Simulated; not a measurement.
Sn2+, configuration [Kr] 4d10 5s2.

All-electron calculation, scalar-relativistic Kohn-Sham, LDA (Slater exchange, VWN5 correlation), spin-polarised, spherical densities, finite nucleus; Fermi nuclear charge, rms radius 4.6519 fm. Program: a radial shooting solver on a logarithmic mesh with Libxc functionals.

Energy parts (hartree):
part                        energy
total                  -6170.94233
kinetic                 6440.93089
electron-nucleus      -14896.64140
Hartree                 2443.70389
exchange-correlation    -158.93572

Orbitals (lengths in bohr, moments of r in powers of bohr; r(max) is where P^2 peaks):
| orbital | occ. | eigenvalue (hartree) | <r> | <1/r> | r(max) | <r^4> |
|---|---|---|---|---|---|---|
| 1s | 2 | -1065.587 | 0.02908 | 53.03 | 0.01880 | 3.417e-06 |
| 2s | 2 | -161.4522 | 0.1256 | 12.10 | 0.1062 | 0.0005943 |
| 2p | 6 | -145.0985 | 0.1096 | 11.64 | 0.08496 | 0.0004268 |
| 3s | 2 | -31.65958 | 0.3399 | 4.294 | 0.3079 | 0.02664 |
| 3p | 6 | -26.31381 | 0.3381 | 4.091 | 0.3012 | 0.02814 |
| 3d | 10 | -18.05634 | 0.3148 | 3.863 | 0.2508 | 0.02557 |
| 4s | 2 | -5.55828 | 0.8182 | 1.700 | 0.7449 | 0.8580 |
| 4p | 6 | -3.93788 | 0.8854 | 1.542 | 0.7875 | 1.251 |
| 4d | 10 | -1.59491 | 1.093 | 1.223 | 0.8861 | 3.656 |
| 5s | 2 | -0.97502 | 2.204 | 0.5850 | 1.939 | 44.76 |
| 5p | 0 | -0.66620 | 2.644 | 0.4814 | 2.298 | 95.07 |
| 6s | 0 | -0.32643 | 4.995 | 0.2599 | 4.678 | 1108 |
| 5d | 0 | -0.31412 | 4.037 | 0.3130 | 3.480 | 536.8 |
| 4f | 0 | -0.15487 | 6.232 | 0.1936 | 5.231 | 3442 |

The highest occupied level is 5s at -26.532 eV. The electron density at the nucleus is 1.958e+05 e/bohr^3 (large components only).

Time and hardware: the calculation behind this took 6.4 s of wall time on one thread (processor not recorded).
